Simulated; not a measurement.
The numbers below are computed, except where a source is named.
Kinetic energies: the exact non-interacting value of the Kohn-Sham orbitals and orbital-free approximations, as 100 (|E| - |E exact|)/|E exact|, negative where the magnitude is too small. Species: Te+ [Kr] 4d10 5s2 5p3; Zn [Ar] 3d10 4s2; Am [Rn] 5f7 7s2; Tc2+ [Kr] 4d5. Level of theory: non-relativistic Kohn-Sham, exchange-only LDA, spin-polarised, spherical densities, point nucleus (a radial shooting solver on a logarithmic mesh with Libxc functionals). Every spin shell is full or empty, so the densities are truly spherical. Functionals are evaluated on that one density, not self-consistently.

[
 {"functional": "exact (hartree)", "Te+": "6603.40", "Zn": "1773.91", "Am": "27679.9", "Tc2+": "4197.63"},
 {"functional": "Thomas-Fermi", "Te+": "-5.24", "Zn": "-6.36", "Am": "-4.35", "Tc2+": "-5.54"},
 {"functional": "von Weizsacker", "Te+": "-59.01", "Zn": "-50.71", "Am": "-66.61", "Tc2+": "-56.33"},
 {"functional": "TF + vW", "Te+": "+35.76", "Zn": "+42.93", "Am": "+29.04", "Tc2+": "+38.14"},
 {"functional": "TF + vW/9", "Te+": "-0.68", "Zn": "-0.89", "Am": "-0.64", "Tc2+": "-0.68"},
 {"functional": "TF + vW/5", "Te+": "+2.96", "Zn": "+3.49", "Am": "+2.32", "Tc2+": "+3.20"},
 {"functional": "LC94", "Te+": "+0.06", "Zn": "-0.12", "Am": "+0.04", "Tc2+": "+0.07"},
 {"functional": "revAPBEK", "Te+": "+0.29", "Zn": "+0.21", "Am": "+0.18", "Tc2+": "+0.33"},
 {"functional": "Perdew 92", "Te+": "-0.67", "Zn": "-0.88", "Am": "-0.64", "Tc2+": "-0.67"},
 {"functional": "Thakkar", "Te+": "-0.59", "Zn": "-0.57", "Am": "-0.81", "Tc2+": "-0.52"},
 {"functional": "Pearson", "Te+": "-0.91", "Zn": "-1.30", "Am": "-0.78", "Tc2+": "-0.97"},
 {"functional": "LKT", "Te+": "+18.87", "Zn": "+23.28", "Am": "+14.92", "Tc2+": "+20.34"},
 {"functional": "PG1", "Te+": "+14.81", "Zn": "+18.42", "Am": "+11.61", "Tc2+": "+16.02"},
 {"functional": "DePristo-Kress", "Te+": "-0.11", "Zn": "-0.21", "Am": "-0.19", "Tc2+": "-0.07"},
 {"functional": "Ernzerhof", "Te+": "-0.41", "Zn": "-0.51", "Am": "-0.45", "Tc2+": "-0.38"}
]

Run times: 4 timed runs behind this took 0.25 to 0.49 s of wall time each, on one thread (processor not recorded).
